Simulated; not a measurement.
One composition, many first guesses: Si(Me)3(OH), drawn as C[Si](C)(C)O. Multiplicity 1 throughout.

Atoms are numbered as in this geometry, which each start damages in one way:

```xyz
15

C     -0.2275     1.2451    -1.2966
Si    -0.1851     0.0863     0.2202
C     -0.9848    -1.5903    -0.1675
C      1.6212    -0.1186     0.7992
O     -1.1199     0.6847     1.4301
H      0.3295     0.8333    -2.1311
H      0.1994     2.2191    -1.0708
H     -1.2476     1.4066    -1.6327
H     -0.9782    -2.2375     0.7040
H     -0.4599    -2.1043    -0.9667
H     -2.0179    -1.4667    -0.4758
H      2.2375    -0.5744     0.0312
H      2.0736     0.8363     1.0509
H      1.6795    -0.7503     1.6816
H     -0.9199     1.5306     1.8242
```
Charge 0, spin multiplicity 1.

A. bond Si2-C3 stretched by 1.4 A
B. positions of C3 and O5 exchanged
C. all coordinates scaled by 1.25
D. positions of C4 and O5 exchanged
E. bond C1-Si2 stretched by 0.5 A
F. all coordinates scaled by 0.88

Task: Which starts end as the molecule drawn (same bond graph) with PBE0/def2-TZVP, restricted as run?

Result: A, C, E, F. The others end as: B → complex of C3H8Si + H2O (closest contact C···H 2.4 Å), C=[Si](C)C.O; D → complex of C3H8Si + H2O (closest contact C···H 2.4 Å), C=[Si](C)C.O.

|  | first stationary point | ΔE (kcal/mol) |
|---|---|---|
| A | minimum | 0.0 |
| B | minimum of the loosely bound pieces | 72.0 |
| C | minimum | 0.0 |
| D | minimum of the loosely bound pieces | 72.0 |
| E | minimum | 0.0 |
| F | minimum | 0.0 |

ΔE is the electronic energy of the final structure above the lowest one found. Bonds are judged by distance (1.2 times the sum of covalent radii, 1.32 for bridging hydrogen, 1.5 where pieces are held stiffly; atoms across a flat four-ring of two O, N, S or halogen bridges, and doubly bridged s-block atoms, are not joined). A few starts can't show that the lowest structure is among them.
B, D: Distances between the pieces and their soft modes are only loosely converged.
